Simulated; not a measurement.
Reactions of `C=C([SiH3])[SiH2]C`.

Calculated with an electronic-structure code (gas phase, PBE0-D4/def2-TZVP geometries, no zero-point term in ΔE). CCSD(T)/CBS is the MP2 limit (def2-TZVPP, def2-QZVPP) plus CCSD(T) − MP2 in def2-TZVPP, frozen cores. This one scheme is used for every species, atoms too. For atomizations the MP2-based limit and the directly extrapolated one differ by several kJ/mol either way, and by 10 to 25 for some Ge, Se and Sn compounds, so smaller differences from it don't rank the levels. DFT in def2-TZVPP. No spin–orbit coupling; open shells (•) take unrestricted orbitals. Spin–orbit coupling would lower the free atoms: a little for C, Si. Elements past krypton have def2 core potentials. Bonds to Br, Sn are less sure, by a few kJ/mol each and by 10 to 20 or more in all where they break to atoms, as the def2 sets lack core-valence functions. Scalar relativity is left out up to krypton. One conformer a species, not always the lowest.

| reaction | ωB97X-V (eV) |
| --- | --- |
| `C=C([SiH3])[SiH2]C` + HCl → `C=C(Cl)[SiH2]C` + SiH₄ | 0.49 |
| `C=C([SiH3])[SiH2]C` + `O[Si@@H](Cl)[Si@@H](O)Cl` → `CO[Si@H](Cl)[Si@H](O)Cl` + `C=C([SiH3])[SiH3]` | 0.92 |
| `C=C([SiH3])[SiH2]C` + `OC=S` → `C=C([SiH3])OC=S` + `C[SiH3]` | 0.69 |
| `C=C([SiH3])[SiH2]C` + HBr → `C[SiH2]Br` + `C=C[SiH3]` | -0.97 |
| `C=C([SiH3])[SiH2]C` + `BNC` → `BN(C)[SiH2]C` + `C=C[SiH3]` | -0.34 |
| `C=C([SiH3])[SiH2]C` → `C[SiH2]/C=C/[SiH3]` | 0.06 |
| `C=C([SiH3])[SiH2]C` → 3 C• + 10 H• + 2 Si• | 56.13 |
| `C=C([SiH3])[SiH2]C` → `[SiH3]C[SiH]1CC1` | 0.27 |
| `C=C([SiH3])[SiH2]C` → `C=C(C)[SiH3]` + `[SiH2]` | 2.93 |
| `C=C([SiH3])[SiH2]C` + `[NH2][SnH3]` → `C[SiH2][NH][SnH3]` + `C=C[SiH3]` | -0.58 |

(1) Give the CCSD(T)/CBS values in the same order. (Best estimate.)

Largest T1 diagnostic: 0.018, for `OC=S`.

Answers

(1) Computed: 0.55, 0.99, 0.77, -0.97, -0.35, 0.07, 55.95, 0.38, 2.86, -0.60 eV.

Wall times of runs on species here (2 to 15 atoms): PBE0-D4/def2-TZVPP single point (21 runs), 0.2 to 7 s each on 2 to 4 threads, plus one NVIDIA H100 GPU for 2 of the runs; PBE0-D4/def2-TZVP vibrational analysis (15 runs), 0.9 s to 4.4 min each on 2 to 4 threads. They ran on various AMD EPYC, Arm Neoverse and Intel Xeon processors (where recorded). Some hosts and some GPUs were shared with other jobs. The program was a development build.
